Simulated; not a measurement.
Species: Pa+. Configuration: [Rn] 5f2 7s2 (the NIST ground configuration). Method: scalar-relativistic Kohn-Sham, r2SCAN, spin-unpolarised, spherical densities, finite nucleus; meta-GGA in the generalised Kohn-Sham scheme; Fermi nuclear charge, rms radius 5.6995 fm; computed with a radial shooting solver on a logarithmic mesh with Libxc functionals.

Radial electron density D(r) = 4 pi r^2 rho(r):

```
   r/bohr * D(r) (the largest magnitude, 177, reaches the edge; | marks zero)
 0.002288 |                 *
 0.002684 |                    *
  0.00315 |                       *
 0.003697 |                           *
 0.004338 |                              *
 0.005091 |                                  *
 0.005927 |                                    *
 0.006955 |                                       *
 0.008162 |                                        *
 0.009578 |                                        *
  0.01124 |                                       *
  0.01319 |                                     *
  0.01536 |                                   *
  0.01802 |                                   *
  0.02115 |                                    *
  0.02482 |                                        *
  0.02912 |                                             *
   0.0339 |                                                  *
  0.03978 |                                                      *
  0.04669 |                                                      *
  0.05479 |                                                  *
   0.0643 |                                             *
  0.07545 |                                           *
  0.08784 |                                             *
   0.1031 |                                                  *
    0.121 |                                                    *
    0.142 |                                                *
   0.1666 |                                       *
   0.1955 |                                *
   0.2276 |                                *
   0.2671 |                                    *
   0.3134 |                                     *
   0.3678 |                               *
   0.4316 |                     *
   0.5024 |              *
   0.5896 |            *
   0.6919 |           *
    0.812 |         *
   0.9529 |      *
    1.118 |    *
    1.302 |   *
    1.528 |  *
    1.793 | *
    2.104 |*
    2.469 |*
    2.897 |*
    3.373 *
    3.958 *
    4.645 *
    5.451 *
    6.396 *
    7.506 *
    8.738 *
    10.25 *
```

D(r) has 4 maxima, at r = 0.00877, 0.0431, 0.120, 0.299 bohr, and minima at 0.0176, 0.0761, 0.212 bohr, inside which lie 1.84, 10.87, 30.03 electrons.

Cost: the run behind this took 0.22 s of wall time on one thread (processor not recorded).
